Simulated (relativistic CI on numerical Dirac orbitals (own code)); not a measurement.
# Line list: Forbidden lines, Rf⁵³⁺

Computed by Dirac-Coulomb-Breit CI, KLI orbitals optimised for each configuration, model QED (radiative potential, 1s self-energy scaled to tabulated hydrogen-like ionisation energies), unscaled Slater integrals (own radial code, finite nucleus).

CI space (outside the closed core [Ar] 3d10): 4s2 4p6 4d10 4f5, 4s2 4p6 4d9 4f6, 4s2 4p6 4d10 4f4 5s, 4s2 4p5 4d10 4f6, 4s2 4p6 4d10 4f4 5p, 4s2 4p6 4d10 4f3 5s2, 4s 4p6 4d10 4f6, 4s2 4p6 4d10 4f3 5s 5p, 4s2 4p6 4d10 4f4 5d, 4s2 4p6 4d10 4f3 5p2, 4s2 4p6 4d10 4f3 5s 5d, 4p6 4d10 4f7, 4s2 4p5 4d10 4f4 5s2. Levels of other configurations are missing.

```csv
λ vac (Å),Lower,Upper,Type,A (s⁻¹),log gf
224.58,4s2 4p6 4d10 4f5 4G°_5/2 [1],4s2 4p6 4d10 4f5 4D°_7/2 [23],M1,8.23e+03,-6.30
308.10,4s2 4p6 4d10 4f5 4G°_5/2 [1],4s2 4p6 4d10 4f5 2D°_5/2 [12],M1,2.33e+04,-5.70
367.18,4s2 4p6 4d10 4f5 4F°_3/2 [4],4s2 4p6 4d10 4f5 4P°_3/2 [32],M1,8.15e+04,-5.18
383.67,4s2 4p6 4d10 4f5 6H°_5/2 [3],4s2 4p6 4d10 4f5 4F°_5/2 [25],M1,1.91e+05,-4.60
384.64,4s2 4p6 4d10 4f5 2L°_15/2 [6],4s2 4p6 4d10 4f5 2K°_13/2 [36],M1,1.93e+04,-5.22
393.55,4s2 4p6 4d10 4f5 2L°_15/2 [6],4s2 4p6 4d10 4f5 4K°_13/2 [35],M1,8.22e+04,-4.57
396.08,4s2 4p6 4d10 4f5 4F°_3/2 [4],4s2 4p6 4d10 4f5 4F°_5/2 [25],M1,7.61e+04,-4.97
404.99,4s2 4p6 4d10 4f5 6H°_7/2 [2],4s2 4p6 4d10 4f5 6F°_7/2 [20],M1,9.03e+04,-4.75
410.40,4s2 4p6 4d10 4f5 2H°_9/2 [7],4s2 4p6 4d10 4f5 2H°_11/2 [34],M1,1.13e+04,-5.46
421.64,4s2 4p6 4d10 4f5 4I°_11/2 [8],4s2 4p6 4d10 4f5 2K°_13/2 [36],M1,5.93e+04,-4.65
428.43,4s2 4p6 4d10 4f5 6H°_5/2 [3],4s2 4p6 4d10 4f5 6F°_7/2 [20],M1,2.59e+05,-4.24
429.75,4s2 4p6 4d10 4f5 6H°_7/2 [2],4s2 4p6 4d10 4f5 6F°_5/2 [16],M1,1.69e+05,-4.55
431.36,4s2 4p6 4d10 4f5 6H°_5/2 [3],4s2 4p6 4d10 4f5 4F°_3/2 [18],M1,2.83e+04,-5.50
432.38,4s2 4p6 4d10 4f5 4I°_11/2 [8],4s2 4p6 4d10 4f5 4K°_13/2 [35],M1,1.26e+04,-5.31
434.28,4s2 4p6 4d10 4f5 4I°_11/2 [8],4s2 4p6 4d10 4f5 2H°_11/2 [34],M1,4.70e+04,-4.80
437.90,4s2 4p6 4d10 4f5 4F°_3/2 [4],4s2 4p6 4d10 4f5 2P°_1/2 [21],M1,3.01e+05,-4.76
440.08,4s2 4p6 4d10 4f5 2H°_9/2 [7],4s2 4p6 4d10 4f5 6F°_9/2 [27],M1,5.80e+04,-4.77
443.70,4s2 4p6 4d10 4f5 2K°_13/2 [9],4s2 4p6 4d10 4f5 4K°_13/2 [35],M1,2.28e+04,-5.03
445.71,4s2 4p6 4d10 4f5 2K°_13/2 [9],4s2 4p6 4d10 4f5 2H°_11/2 [34],M1,1.13e+04,-5.39
446.36,4s2 4p6 4d10 4f5 4I°_11/2 [8],4s2 4p6 4d10 4f5 4H°_9/2 [31],M1,2.95e+04,-5.06
447.12,4s2 4p6 4d10 4f5 4F°_3/2 [4],4s2 4p6 4d10 4f5 4F°_3/2 [18],M1,1.15e+05,-4.86
449.00,4s2 4p6 4d10 4f5 6H°_7/2 [2],4s2 4p6 4d10 4f5 6H°_9/2 [15],M1,4.40e+05,-3.88
449.55,4s2 4p6 4d10 4f5 2H°_9/2 [7],4s2 4p6 4d10 4f5 4G°_7/2 [26],M1,1.32e+05,-4.49
456.23,4s2 4p6 4d10 4f5 6H°_5/2 [3],4s2 4p6 4d10 4f5 6F°_5/2 [16],M1,2.13e+05,-4.40
469.29,4s2 4p6 4d10 4f5 2K°_13/2 [9],4s2 4p6 4d10 4f5 4L°_15/2 [28],M1,1.08e+05,-4.24
473.43,4s2 4p6 4d10 4f5 2L°_15/2 [6],4s2 4p6 4d10 4f5 4M°_17/2 [24],M1,1.66e+05,-4.00
473.90,4s2 4p6 4d10 4f5 4F°_3/2 [4],4s2 4p6 4d10 4f5 6F°_5/2 [16],M1,1.43e+05,-4.54
476.24,4s2 4p6 4d10 4f5 4G°_5/2 [1],4s2 4p6 4d10 4f5 4F°_3/2 [4],M1,1.34e+05,-4.74
476.25,4s2 4p6 4d10 4f5 4D°_1/2 [5],4s2 4p6 4d10 4f5 2P°_1/2 [21],M1,5.37e+04,-5.44
487.18,4s2 4p6 4d10 4f5 4D°_1/2 [5],4s2 4p6 4d10 4f5 4F°_3/2 [18],M1,1.97e+05,-4.55
495.52,4s2 4p6 4d10 4f5 4G°_5/2 [1],4s2 4p6 4d10 4f5 6H°_5/2 [3],M1,2.19e+05,-4.31
495.67,4s2 4p6 4d10 4f5 2G°_7/2 [10],4s2 4p6 4d10 4f5 4H°_9/2 [31],M1,8.47e+04,-4.51
515.11,4s2 4p6 4d10 4f5 2L°_15/2 [6],4s2 4p6 4d10 4f5 4M°_15/2 [17],M1,2.01e+05,-3.89
522.08,4s2 4p6 4d10 4f5 2G°_7/2 [10],4s2 4p6 4d10 4f5 6F°_9/2 [27],M1,4.82e+04,-4.71
525.22,4s2 4p6 4d10 4f5 2H°_9/2 [7],4s2 4p6 4d10 4f5 6H°_11/2 [19],M1,1.47e+05,-4.14
531.07,4s2 4p6 4d10 4f5 4G°_5/2 [1],4s2 4p6 4d10 4f5 6H°_7/2 [2],M1,2.55e+05,-4.06
535.45,4s2 4p6 4d10 4f5 2G°_7/2 [10],4s2 4p6 4d10 4f5 4G°_7/2 [26],M1,3.00e+04,-4.99
543.11,4s2 4p6 4d10 4f5 4I°_11/2 [8],4s2 4p6 4d10 4f5 4L°_13/2 [22],M1,7.09e+04,-4.36
546.25,4s2 4p6 4d10 4f5 2G°_7/2 [10],4s2 4p6 4d10 4f5 4F°_5/2 [25],M1,3.96e+04,-4.97
561.10,4s2 4p6 4d10 4f5 2K°_13/2 [9],4s2 4p6 4d10 4f5 4L°_13/2 [22],M1,1.29e+05,-4.07
564.99,4s2 4p6 4d10 4f5 4I°_11/2 [8],4s2 4p6 4d10 4f5 6H°_11/2 [19],M1,8.72e+04,-4.30
597.65,4s2 4p6 4d10 4f5 2H°_9/2 [7],4s2 4p6 4d10 4f5 6H°_9/2 [15],M1,4.02e+04,-4.67
601.00,4s2 4p6 4d10 4f5 2G°_9/2 [11],4s2 4p6 4d10 4f5 6F°_9/2 [27],M1,6.92e+04,-4.43
604.55,4s2 4p6 4d10 4f5 2K°_13/2 [9],4s2 4p6 4d10 4f5 4M°_15/2 [17],M1,2.52e+04,-4.66
641.70,4s2 4p6 4d10 4f5 2G°_7/2 [10],4s2 4p6 4d10 4f5 6F°_7/2 [20],M1,3.55e+04,-4.76
```

Terms are leading LS components. Brackets give the number of a level in order of energy, since labels repeat. The list gives strong lines, with weight on those to low levels, among the lowest 400 of 9793 levels, so that lines to higher ones, which can be the strongest, are missing. Levels whose partners in the same complex of configurations lie outside the list can be far off, and so can their lines. Rates are taken at the computed energies, electric ones in the length gauge.

At this charge energies of transitions that change n are usually good to better than 1 %, and those within a shell (Δn = 0) to a few per cent.

LS names give the leading component of a level, which can be under half, so a name can repeat, a term be missing and a line seem to break the LS rules.

Timing: the run behind this needed 13 s of wall time on one thread (processor not recorded).
